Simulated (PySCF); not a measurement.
Unknown compound

The spectra below were simulated for a compound C$_{7}$H$_{10}$O$_{2}$.

$^{1}$H NMR (400 MHz, computed): δ 6.30 (m, 1H), 5.63 (m, 1H), 5.60 (m, 1H), 4.99 (m, 1H), 4.97 (m, 1H), 4.83 (m, 1H), 4.81 (m, 1H), 4.81 (m, 1H), 4.76 (m, 1H), 4.51 (m, 1H).

$^{13}$C{$^{1}$H} NMR (computed): δ 149.8 (CH), 123.7 (CH2), 93.1 (CH), 82.9 (CH2), 80.9 (CH2), 78.7 (CH2), 48.4 (C).

Single conformer, gas phase, relativity neglected. Geometry from GFN2-xTB; NMR shieldings at PBE0/pcSseg-1/GIAO; PySCF 2.14.

δ = σ(ref) − σ, references computed at the same level: TMS for $^{1}$H (σref 31.72), $^{13}$C (σref 186.93).

**Question.** Which of these isomers gave the spectra?
A. C=C[C@H]1OCC12COC2
B. CC1=C[C@@](C)(C(=O)O)C1
C. O=C1CO[C@@H]1C1CCC1
D. C/C=C(C)/C=C\C(=O)O
E. C=C[C@@H]1CCOC(=O)C1

**Answer.** A. 

1. Rings plus π bonds: 3 (2 rings in the answer).
2. 7 carbon signals for 7 carbons: no two carbons are equivalent.
3. Carbon types of the structure: 1 × C, 2 × CH, 4 × CH2, which accounts for all hydrogens.
4. δC 149.8: alkene CH; as expected for a trigonal carbon in a double bond.
5. δC 123.7: terminal =CH2 carbon; as expected for a trigonal carbon in a double bond.
6. δC 93.1: allylic sp3 CH bonded to O; the inductive effect lowers its shielding.
7. δC 82.9, 80.9, 78.7: sp3 CH2 bonded to O; deshielded by the electronegative neighbour.
8. δH 6.30: hydrogen on an alkene CH; attached to an sp2 carbon and in the plane of the double bond.

The others: C=C[C@@H]1CCOC(=O)C1 has carbons computed at 170.6, 150.5, 122.0, 70.7, 45.0, 40.3, 33.9; C/C=C(C)/C=C\C(=O)O would give 5 signals for carbon-bound and other non-exchanging H, not 10; CC1=C[C@@](C)(C(=O)O)C1 would give 5 signals for carbon-bound and other non-exchanging H, not 10; O=C1CO[C@@H]1C1CCC1 has carbons computed at 213.9, 108.1, 91.5, 37.6, 24.0, 19.9, 17.8.

Shifts are as computed. Against solution values, carbons near 30 ppm lie about +3 ppm off and those near 130 ppm about +5 ppm. Of 1211 compounds with measured shifts, 218 miss one by over three times the rms of a fit or turn the order of signals round; such compounds aren't used in these exercises. No couplings were computed; multiplicities are counted from neighbouring protons, with m where these are inequivalent, close in shift, in a saturated or five-membered ring or joined by F or P, and br s for small geminal =CH2 splittings.

Run times: 5 timed runs behind this (PBE0/pcSseg-1 NMR shielding; inputs of 19 atoms) needed 31 to 40 s of wall time each (median 37 s), on one thread of Arm Neoverse V1 or Arm Neoverse V2 (where recorded). Some hosts were shared, so the times are rough.
